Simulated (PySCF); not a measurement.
Basis-set dependence of population analyses: `C=C(F)C#C[SiH](F)F`

Species: C4H3F3Si.
Geometry (PBE0-D3(BJ)/def2-SVP, Å), atoms numbered from 1 in this order:
```
atom  x, y, z in Å
C1    -1.7893    0.8804    1.9559
C2    -1.3738   -0.2255    1.3336
F3    -1.9321   -1.4096    1.5877
C4    -0.3274   -0.2688    0.3654
C5     0.5733   -0.2942   -0.4574
Si6    1.8926   -0.3818   -1.6997
F7     3.3014   -0.0225   -1.0096
F8     1.6279    0.7409   -2.8218
H9    -1.3211    1.8391    1.7355
H10   -2.5982    0.8277    2.6865
H11    1.9867   -1.7047   -2.3415
```

PBE0 throughout (PySCF), one geometry, spherical d and f functions. Geometry: PBE0-D3(BJ)/def2-SVP; no solvent, vibrations or thermal averaging. Atoms taken as equivalent share a column and are averaged. The first 7 of 10 kinds of atom are listed.

Mulliken charges (e):

```tsv
basis	functions	C1	C2	F3	C4	C5	Si6	F7/F8
STO-3G	47	-0.192	+0.092	-0.060	-0.056	-0.256	+0.896	-0.246
6-31G	82	-0.345	+0.351	-0.290	+0.003	-0.417	+1.298	-0.447
pcSseg-0	82	-0.372	+0.323	-0.331	-0.211	-0.454	+1.618	-0.487
6-31G*	122	-0.455	+0.358	-0.293	+0.385	-0.521	+0.972	-0.392
cc-pVDZ	131	-0.037	-0.041	-0.144	+0.410	-0.434	+0.777	-0.298
def2-SVP	131	-0.089	+0.162	-0.193	+0.158	-0.403	+0.956	-0.329
aug-cc-pVDZ	215	+0.571	+0.925	-0.553	+0.833	-0.806	+0.741	-0.586
6-311+G(2d,p)	242	-0.407	+0.251	-0.291	+0.540	-0.522	+1.006	-0.423
def2-TZVP	272	-0.295	+0.117	-0.169	-0.054	-0.069	+0.775	-0.301
cc-pVTZ	286	-0.287	+0.244	-0.142	-0.008	-0.215	+0.707	-0.269
IGLO-III	319	-0.279	+0.372	-0.231	-0.174	-0.287	+1.433	-0.476
```

IAO charges (e):

| basis | functions | C1 | C2 | F3 | C4 | C5 | Si6 | F7/F8 |
| --- | --- | --- | --- | --- | --- | --- | --- | --- |
| STO-3G | 47 | -0.304 | +0.116 | -0.076 | -0.038 | -0.312 | +1.171 | -0.363 |
| 6-31G | 82 | -0.322 | +0.251 | -0.238 | +0.024 | -0.353 | +1.346 | -0.491 |
| pcSseg-0 | 82 | -0.319 | +0.243 | -0.225 | +0.018 | -0.362 | +1.367 | -0.485 |
| 6-31G* | 122 | -0.326 | +0.280 | -0.246 | +0.012 | -0.383 | +1.479 | -0.513 |
| cc-pVDZ | 131 | -0.330 | +0.281 | -0.245 | +0.010 | -0.377 | +1.460 | -0.509 |
| def2-SVP | 131 | -0.321 | +0.278 | -0.246 | +0.012 | -0.376 | +1.470 | -0.510 |
| aug-cc-pVDZ | 215 | -0.335 | +0.286 | -0.259 | +0.014 | -0.377 | +1.480 | -0.521 |
| 6-311+G(2d,p) | 242 | -0.333 | +0.284 | -0.260 | +0.016 | -0.388 | +1.507 | -0.525 |
| def2-TZVP | 272 | -0.336 | +0.290 | -0.260 | +0.014 | -0.390 | +1.521 | -0.528 |
| cc-pVTZ | 286 | -0.338 | +0.289 | -0.257 | +0.013 | -0.387 | +1.508 | -0.524 |
| IGLO-III | 319 | -0.336 | +0.287 | -0.261 | +0.015 | -0.388 | +1.516 | -0.527 |

Q: Which scheme is steadiest as the basis changes?

A: Largest range over the bases for any column: IAO 0.35 e, Mulliken 1.04 e. IAO charges move least and Mulliken charges most, counted in e. Without the minimal STO-3G basis the ranges are IAO 0.18, Mulliken 1.04 e.

Q: How much do the charges still move between the two largest bases, cc-pVTZ and IGLO-III?

A: At most, over all atoms: Mulliken 0.726 e, IAO 0.008 e.

Q: What do the same runs give for the total energy, the frontier levels and the dipole moment?

A: 
| basis | energy (Eh) | HOMO (eV) | LUMO (eV) | μ (D) |
| --- | --- | --- | --- | --- |
| STO-3G | -733.0777 | -4.76 | 2.05 | 0.35 |
| 6-31G | -742.5080 | -7.80 | -1.85 | 2.14 |
| pcSseg-0 | -741.3221 | -8.03 | -2.04 | 1.80 |
| 6-31G* | -742.6708 | -7.51 | -1.63 | 1.64 |
| cc-pVDZ | -742.7068 | -7.67 | -1.81 | 1.64 |
| def2-SVP | -742.2585 | -7.76 | -1.88 | 1.61 |
| aug-cc-pVDZ | -742.7492 | -7.83 | -2.03 | 1.73 |
| 6-311+G(2d,p) | -742.8597 | -7.87 | -2.08 | 1.77 |
| def2-TZVP | -742.9130 | -7.82 | -2.00 | 1.69 |
| cc-pVTZ | -742.8865 | -7.78 | -1.94 | 1.64 |
| IGLO-III | -742.9169 | -7.83 | -2.03 | 1.67 |

The dipole is fixed by the density alone, so its range of 1.79 D shows that the density itself changes with the basis, not only its division among atoms.

Timing: 11 timed runs behind this (inputs of 11 atoms) took 7.3 to 73 s of wall time each (median 22 s), on one thread of Arm Neoverse N1. For example: PBE0/STO-3G NMR shielding, 7.3 s; PBE0/6-31G NMR shielding, 13 s; PBE0/6-31G* NMR shielding, 19 s; PBE0/aug-cc-pVDZ NMR shielding, 45 s; PBE0/def2-TZVP NMR shielding, 66 s; PBE0/IGLO-III NMR shielding, 73 s. This isn't a like-for-like benchmark. The hosts were shared, so the times are rough.
